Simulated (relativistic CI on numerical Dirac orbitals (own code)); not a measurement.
## Line list: Forbidden lines, Lv42+

Method of calculation: Dirac-Coulomb-Breit CI, separate exchange-only KLI orbitals for each configuration, a model potential for QED, unscaled Slater integrals (own radial code, finite nucleus).

Configurations in the expansion (outside the closed core [Kr] 4d10 4f14): 5s2 5p6 5d6, 5s2 5p6 5d5 5f, 5s2 5p5 5d7, 5s2 5p4 5d8, 5s2 5p6 5d5 5g, 5s2 5p6 5d5 6s, 5s 5p6 5d7, 5s2 5p6 5d4 5f 6s, 5s2 5p6 5d5 6p, 5s2 5p6 5d4 6s2, 5p6 5d8, 5s2 5p6 5d5 6d, 5s2 5p6 5d5 7s, 5s 5p6 5d5 6s2, 5s 5p6 5d6 6s, 5p6 5d7 6s. Levels of other configurations are missing.

| λ vac (nm) | Lower | Upper | Type | A (s⁻¹) | E lower (cm⁻¹) | E upper (cm⁻¹) |
| --- | --- | --- | --- | --- | --- | --- |
| 21.690 | 5s2 5p6 5d6 3F_4 [1] | 5s2 5p6 5d6 3F_3 [15] | M1 | 1.08e+05 | 0 | 461042 |
| 22.343 | 5s2 5p6 5d6 5D_3 [4] | 5s2 5p6 5d6 3F_2 [25] | M1 | 1.34e+05 | 367329 | 814905 |
| 22.406 | 5s2 5p6 5d6 5D_3 [4] | 5s2 5p6 5d6 1G_4 [24] | M1 | 8.02e+04 | 367329 | 813637 |
| 22.680 | 5s2 5p6 5d6 3P_2 [2] | 5s2 5p6 5d6 3F_3 [15] | M1 | 1.38e+05 | 20132 | 461042 |
| 22.725 | 5s2 5p6 5d6 3P_2 [2] | 5s2 5p6 5d6 1D_2 [14] | M1 | 7.85e+04 | 20132 | 460172 |
| 23.222 | 5s2 5p6 5d6 5D_4 [5] | 5s2 5p6 5d6 3F_3 [23] | M1 | 8.34e+04 | 370695 | 801320 |
| 23.725 | 5s2 5p6 5d6 5D_1 [6] | 5s2 5p6 5d6 3D_1 [22] | M1 | 5.55e+05 | 379616 | 801114 |
| 23.922 | 5s2 5p6 5d6 3F_4 [1] | 5s2 5p6 5d6 3D_3 [10] | M1 | 2.86e+05 | 0 | 418017 |
| 23.990 | 5s2 5p6 5d6 3G_5 [7] | 5s2 5p6 5d6 1G_4 [24] | M1 | 6.05e+05 | 396798 | 813637 |
| 24.100 | 5s2 5p6 5d6 5D_4 [5] | 5s2 5p6 5d6 3H_5 [20] | M1 | 6.71e+04 | 370695 | 785630 |
| 24.503 | 5s2 5p6 5d6 5D_3 [4] | 5s2 5p6 5d6 5D_3 [19] | M1 | 7.51e+05 | 367329 | 775447 |
| 24.706 | 5s2 5p6 5d6 5D_4 [5] | 5s2 5p6 5d6 5D_3 [19] | M1 | 6.26e+05 | 370695 | 775447 |
| 24.837 | 5s2 5p6 5d6 3F_2 [9] | 5s2 5p6 5d6 3F_2 [25] | M1 | 5.11e+05 | 412284 | 814905 |
| 24.890 | 5s2 5p6 5d6 3G_5 [7] | 5s2 5p6 5d6 1I_6 [21] | M1 | 1.96e+05 | 396798 | 798568 |
| 25.009 | 5s2 5p6 5d6 5D_4 [5] | 5s2 5p6 5d6 3H_4 [18] | M1 | 1.51e+06 | 370695 | 770555 |
| 25.108 | 5s2 5p6 5d6 3H_6 [8] | 5s2 5p6 5d6 1I_6 [21] | M1 | 4.54e+05 | 400295 | 798568 |
| 25.133 | 5s2 5p6 5d6 3P_2 [2] | 5s2 5p6 5d6 3D_3 [10] | M1 | 1.13e+05 | 20132 | 418017 |
| 25.196 | 5s2 5p6 5d6 3D_3 [10] | 5s2 5p6 5d6 3F_2 [25] | M1 | 3.00e+05 | 418017 | 814905 |
| 25.202 | 5s2 5p6 5d6 3F_4 [1] | 5s2 5p6 5d6 3G_5 [7] | M1 | 2.39e+05 | 0 | 396798 |
| 25.277 | 5s2 5p6 5d6 3D_3 [10] | 5s2 5p6 5d6 1G_4 [24] | M1 | 1.52e+05 | 418017 | 813637 |
| 25.500 | 5s2 5p6 5d6 3P_2 [2] | 5s2 5p6 5d6 3F_2 [9] | M1 | 6.86e+05 | 20132 | 412284 |
| 25.705 | 5s2 5p6 5d6 3F_2 [9] | 5s2 5p6 5d6 3F_3 [23] | M1 | 3.45e+05 | 412284 | 801320 |
| 25.718 | 5s2 5p6 5d6 3G_5 [7] | 5s2 5p6 5d6 3H_5 [20] | M1 | 3.05e+05 | 396798 | 785630 |
| 25.718 | 5s2 5p6 5d6 3F_2 [9] | 5s2 5p6 5d6 3D_1 [22] | M1 | 2.26e+05 | 412284 | 801114 |
| 25.951 | 5s2 5p6 5d6 3H_6 [8] | 5s2 5p6 5d6 3H_5 [20] | M1 | 5.95e+05 | 400295 | 785630 |
| 26.089 | 5s2 5p6 5d6 3D_3 [10] | 5s2 5p6 5d6 3F_3 [23] | M1 | 4.98e+05 | 418017 | 801320 |
| 26.100 | 5s2 5p6 5d6 5D_3 [4] | 5s2 5p6 5d6 5D_2 [16] | M1 | 1.80e+06 | 367329 | 750472 |
| 26.288 | 5s2 5p6 5d6 3P_0 [3] | 5s2 5p6 5d6 3P_1 [12] | M1 | 4.92e+05 | 74186 | 454583 |
| 26.553 | 5s2 5p6 5d6 5D_1 [6] | 5s2 5p6 5d6 5D_0 [17] | M1 | 2.68e+06 | 379616 | 756222 |
| 26.755 | 5s2 5p6 5d6 3G_5 [7] | 5s2 5p6 5d6 3H_4 [18] | M1 | 2.68e+05 | 396798 | 770555 |
| 26.965 | 5s2 5p6 5d6 5D_1 [6] | 5s2 5p6 5d6 5D_2 [16] | M1 | 5.88e+05 | 379616 | 750472 |
| 26.976 | 5s2 5p6 5d6 3F_4 [1] | 5s2 5p6 5d6 5D_4 [5] | M1 | 1.08e+06 | 0 | 370695 |
| 27.224 | 5s2 5p6 5d6 3F_4 [1] | 5s2 5p6 5d6 5D_3 [4] | M1 | 8.98e+05 | 0 | 367329 |
| 27.530 | 5s2 5p6 5d6 3P_0 [11] | 5s2 5p6 5d6 3D_1 [22] | M1 | 3.01e+05 | 437871 | 801114 |
| 27.536 | 5s2 5p6 5d6 3F_2 [9] | 5s2 5p6 5d6 5D_3 [19] | M1 | 2.54e+05 | 412284 | 775447 |
| 27.818 | 5s2 5p6 5d6 3P_2 [2] | 5s2 5p6 5d6 5D_1 [6] | M1 | 1.23e+06 | 20132 | 379616 |
| 27.978 | 5s2 5p6 5d6 3D_3 [10] | 5s2 5p6 5d6 5D_3 [19] | M1 | 1.01e+05 | 418017 | 775447 |
| 28.366 | 5s2 5p6 5d6 3D_3 [10] | 5s2 5p6 5d6 3H_4 [18] | M1 | 7.74e+04 | 418017 | 770555 |
| 28.802 | 5s2 5p6 5d6 3P_2 [2] | 5s2 5p6 5d6 5D_3 [4] | M1 | 3.34e+05 | 20132 | 367329 |
| 28.858 | 5s2 5p6 5d6 3P_1 [12] | 5s2 5p6 5d6 3D_1 [22] | M1 | 2.44e+05 | 454583 | 801114 |
| 29.252 | 5s2 5p6 5d6 1G_4 [13] | 5s2 5p6 5d6 3F_3 [23] | M1 | 2.79e+05 | 459465 | 801320 |
| 29.331 | 5s2 5p6 5d6 1D_2 [14] | 5s2 5p6 5d6 3D_1 [22] | M1 | 2.34e+05 | 460172 | 801114 |
| 30.659 | 5s2 5p6 5d6 1G_4 [13] | 5s2 5p6 5d6 3H_5 [20] | M1 | 1.73e+05 | 459465 | 785630 |
| 31.718 | 5s2 5p6 5d6 1D_2 [14] | 5s2 5p6 5d6 5D_3 [19] | M1 | 6.06e+04 | 460172 | 775447 |
| 32.741 | 5s2 5p6 5d6 3P_0 [3] | 5s2 5p6 5d6 5D_1 [6] | M1 | 1.95e+05 | 74186 | 379616 |

Terms are leading LS components. Brackets give the number of a level in order of energy, since labels repeat. The list gives strong lines, with weight on those to low levels, among the lowest 200 of 2842 levels, so that lines to higher ones, which can be the strongest, are missing. Levels whose partners in the same complex of configurations lie outside the list can be far off, and so can their lines. Rates are taken at the computed energies, electric ones in the length gauge.

At this charge energies of transitions that change n are usually good to better than 1 %, and those within a shell (Δn = 0) to a few per cent.

Question: From the table, what is the radiative lifetime of 5s2 5p6 5d6 3D_1?

Answer: The listed rates from this level add up to about 1.56e+06 s⁻¹, 99 % of its decay; with all channels τ = 6.36e-07 s.

LS names give the leading component of a level, which can be under half, so a name can repeat, a term be missing and a line seem to break the LS rules.

Run time: the run behind this needed 5.4 s of wall time on one thread (processor not recorded).
